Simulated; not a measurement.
`C[Si]C(C)C` + CH₃OH → `CO[Si]C` + propane at 700 K and 1 bar (ligand exchange at the Si–C bond).

Program: an electronic-structure code. Geometries: PBE0-D4/def2-TZVP. ΔE: electronic, gas phase. CCSD(T)/CBS adds triple-zeta CCSD(T) − MP2 to the extrapolated MP2 energy (def2 sets, frozen cores). This one scheme is used for every species. Each species was taken in one conformer, which may not be the lowest.

| species | CCSD(T)/CBS energy (Eh) | H − E (kJ/mol) | S (J/(mol·K)) |
| --- | --- | --- | --- |
| `C[Si]C(C)C` | -447.26089 | 431.5 | 505.6 |
| CH₃OH | -115.61712 | 170.8 | 288.5 |
| `CO[Si]C` | -443.95718 | 273.0 | 430.1 |
| `CCC` | -118.98051 | 329.4 | 356.3 |

H − E and S are ideal-gas, rigid-rotor, harmonic terms from PBE0-D4/def2-TZVP, for one conformer and one mirror image of each species. 1 Eh = 2625.50 kJ/mol, R = 8.31446 J/(mol·K).

Task: By hand: ΔE, ΔH, ΔS and ΔG.

Result: ΔE = (-443.95718) + (-118.98051) − (-447.26089) − (-115.61712) = -0.05968 Eh = -156.7 kJ/mol. Δ(H − E) = 273.0 + 329.4 − 431.5 − 170.8 = 0.1, so ΔH = -156.6 kJ/mol. ΔS = 430.1 + 356.3 − 505.6 − 288.5 = -7.7 J/(mol·K). ΔG = -156.6 − 700 × (-7.7)/1000 = -151.2 kJ/mol.

Task: By hand: the equilibrium constant, and the temperature at which ΔG would vanish if ΔH and ΔS stayed fixed.

Result: log₁₀ K = −ΔG/(RT ln 10) = 11.3. ΔG = 0 at ΔH/ΔS = 20338 K, far beyond where these terms or the molecules hold.

The number of gas molecules stays the same, so ΔS is small and ΔH decides. A doubt of 5 kJ/mol in ΔE shifts log₁₀ K by 0.4 here. Other conformers and mirror images would add mixing entropy, several J/(mol·K) or more a flexible species. Modes under 60 cm⁻¹, often nearly free rotors, make the harmonic entropy too high. These are equilibria of isolated gas molecules and say nothing of rates. Largest T1 diagnostic: 0.014 (customary marks: 0.02 for closed shells, 0.045 for open ones).

Wall times of runs on species here (6 to 15 atoms): PBE0-D4/def2-TZVP relaxation (4 runs), 6 to 61 s each; PBE0-D4/def2-TZVP vibrational analysis (4 runs), 29 s to 4.3 min each. They ran on 2 to 4 threads of Arm Neoverse V1 (where recorded). Some hosts were shared with other jobs. The program was a development build.
